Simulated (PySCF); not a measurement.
Correlation energy of In⁺ (indium, charge +1)

[Kr] 4d10 5s2, closed-shell 1S. Computed with PySCF 2.14 in aug-cc-pwCVTZ-PP with ECP28MDF (8s7p6d4f1g, 96 functions), with a scalar-relativistic core potential. Frozen: 4s2 4p6 4d10; 2 electrons correlated.

With two correlated electrons CCSD is exact within the correlated space (frozen core and kept virtual orbitals).

```
level  correlation energy (mhartree)
 CCSD                         -33.19
```

Diagnostics: T1 = 0.0067, D1 = 0.0095, largest double amplitude 0.095.

Question: Is a single reference adequate?

Answer: Mostly. T1 lies below 0.03, but a double amplitude of this size points to a near-degeneracy that CCSD handles and MP2 describes poorly.

Run time: the PySCF run behind this took 3.5 s on one thread of Arm Neoverse V2. The host was shared with other jobs. Work shared with other runs, such as the integrals, isn't counted.
